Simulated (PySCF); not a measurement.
Atoms are numbered as in `[CH3:1][O:2][c:3]1[c:4]([SiH3:5])[cH:6][cH:7][p:8]1[CH3:9]` (H(Xn): hydrogen on atom n).

PySCF 2.14.0 with density-fitted response routines calculation with coordinates at the GFN2-xTB level and GIAO PBE0/pcSseg-1 shieldings; rapidly exchanging positions averaged, a single conformation, no solvent, relativity neglected.

Referencing at the same level of theory: TMS for ¹³C (σref 186.93), ¹H (σref 31.72), ²⁹Si (σref 349.16); ¹⁷O (σref 336.08) against H2O; ³¹P (σref 318.38) against H3PO4.

```
 atoms  nucleus  count  Hirshfeld charge  δ (ppm)
H(Si5)       ¹H      3             -0.08     4.30
    C9      ¹³C      1             -0.16     12.7
    C4      ¹³C      1             -0.14    117.2
    O2      ¹⁷O      1             -0.09        ?
   Si5     ²⁹Si      1              0.29    -86.1
    C7      ¹³C      1             -0.13    129.2
    C6      ¹³C      1             -0.05    148.8
 H(C9)       ¹H      3              0.04     1.44
 H(C7)       ¹H      1              0.04        ?
    C3      ¹³C      1              0.03    200.5
    C1      ¹³C      1             -0.03        ?
    P8      ³¹P      1              0.16    -47.9
 H(C1)       ¹H      3              0.05        ?
 H(C6)       ¹H      1              0.05     7.02
```

Task: Complete the table.

Result: 
- C1: 61.3 ppm, methyl carbon bonded to O; the inductive effect lowers its shielding
- H(C7): 6.09 ppm, hydrogen on a unsaturated ring CH
- H(C1): 4.13 ppm, hydrogen on a methyl carbon bonded to O; its carbon carries O, hence the downfield position
- O2: 140.6 ppm, ether oxygen

Shifts are as computed. Against solution values, carbons near 30 ppm lie about +3 ppm off and those near 130 ppm about +5 ppm. Of 1211 compounds with measured shifts, 218 miss one by over three times the rms of a fit or turn the order of signals round; such compounds aren't used in these exercises. Experimental scales use liquid or dissolved standards, which lie at an offset from isolated H2O (liquid H2O: subtract about 36 ppm) and H3PO4.

Timing: the PBE0/pcSseg-1 NMR shielding run behind this (20 atoms in its input) took 52 s of wall time on one thread of Intel Xeon Platinum 8375C, with a peak memory of 1.1 GiB. The host was shared, so the time is rough.
